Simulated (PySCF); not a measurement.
Job file and geometry (Å, from GFN2-xTB) of an NMR shielding run on `OC/C=[CH]/[GeH2][SiH3]`, C3H10GeOSi, GIAO PBE0/pcSseg-1 NMR shielding, non-relativistic, gas phase in PySCF 2.14.0, density-fitted response routines; density fitting, a coarse starting grid and PySCF grid level 2 are the driver's defaults:

```
$ OMP_NUM_THREADS=1 python probes_run.py task.json out

{"job": {"kind": "nmr", "xc": "PBE0", "basis": "pcSseg-1"}, "charge": 0, "multiplicity": 1}
O      3.329545    -0.141453     0.189897
C      2.404429     0.906843     0.060936
C      0.961656     0.491825     0.129012
C      0.523028    -0.756561     0.202156
Ge    -1.358297    -1.266088     0.305679
Si    -2.918869     0.463422     0.098203
H      3.138742    -0.620474     1.004630
H      2.585988     1.679993     0.827473
H      2.605825     1.360211    -0.915983
H      0.268437     1.324467     0.116183
H      1.251021    -1.560244     0.192554
H     -1.521894    -2.377528    -0.709233
H     -1.480568    -2.047016     1.600612
H     -3.472716     0.820079     1.405005
H     -2.305411     1.664838    -0.471335
H     -4.018516     0.066630    -0.779715
```

Question: Write the output of this run.

Answer: 
```
coarse grid: 59272 points
cycle   1  E = -2561.0355151465  dE = -2.157e-01  |g| = 1.034e+00  |ddm| = 3.613e+00
cycle   2  E = -2560.9554433475  dE =  8.007e-02  |g| = 1.187e+00  |ddm| = 1.461e+00
cycle   3  E = -2561.1429614553  dE = -1.875e-01  |g| = 1.560e-01  |ddm| = 1.016e+00
cycle   4  E = -2561.1467011488  dE = -3.740e-03  |g| = 6.808e-02  |ddm| = 1.502e-01
cycle   5  E = -2561.1474913551  dE = -7.902e-04  |g| = 1.468e-02  |ddm| = 5.904e-02
cycle   6  E = -2561.1475417161  dE = -5.036e-05  |g| = 5.108e-03  |ddm| = 1.584e-02
cycle   7  E = -2561.1475470806  dE = -5.364e-06  |g| = 7.355e-04  |ddm| = 4.638e-03
final grid: 123520 points
cycle   8  E = -2561.1475526739  dE =  3.392e-08  |g| = 9.663e-04  |ddm| = 2.246e-03
cycle   9  E = -2561.1475524289  dE =  2.450e-07  |g| = 1.432e-03  |ddm| = 2.100e-03
cycle  10  E = -2561.1475528939  dE = -4.650e-07  |g| = 1.388e-04  |ddm| = 1.225e-03
cycle  11  E = -2561.1475528989  dE = -5.035e-09  |g| = 3.972e-05  |ddm| = 1.600e-04
cycle  12  E = -2561.1475528992  dE = -2.974e-10  |g| = 4.773e-06  |ddm| = 3.199e-05
converged SCF energy = -2561.1475528992

GIAO shielding tensors (ppm)
atom      isotropic    diamagn.    paramagn.     s11        s22        s33       span
  0 O      309.051     387.482     -78.430    270.712    290.245    366.198     95.486
  1 C      116.969     242.596    -125.627     97.600    105.938    147.369     49.769
  2 C       28.377     259.552    -231.175    -97.538     43.903    138.767    236.305
  3 C       62.507     261.404    -198.897    -45.974     47.909    185.586    231.559
  4 Ge    1598.738    2756.623   -1157.884   1496.682   1573.922   1725.611    228.928
  5 Si     469.982     879.835    -409.853    461.311    472.911    475.724     14.413
  6 H       31.382      32.426      -1.043     23.194     29.101     41.852     18.658
  7 H       27.179      28.203      -1.024     21.982     27.331     32.223     10.241
  8 H       27.199      27.901      -0.702     22.892     27.034     31.671      8.779
  9 H       25.235      35.919     -10.685     22.004     23.113     30.588      8.584
 10 H       25.328      34.653      -9.325     22.479     22.692     30.812      8.332
 11 H       27.602      29.741      -2.139     20.659     22.721     39.426     18.767
 12 H       27.599      29.568      -1.969     20.906     22.635     39.255     18.349
 13 H       28.173      28.204      -0.032     24.355     25.668     34.494     10.139
 14 H       28.072      29.017      -0.945     23.810     26.918     33.487      9.677
 15 H       28.204      28.005       0.198     24.204     25.734     34.673     10.470
```

Relativistic effects, spin–orbit coupling among them, are left out; they matter for Ge and for the light atoms bonded to it.

Size and cost of the density-fitted run: 183 basis functions, 63 s wall time on 1 thread of an Arm Neoverse N1, shared host; peak memory 0.89 GiB.
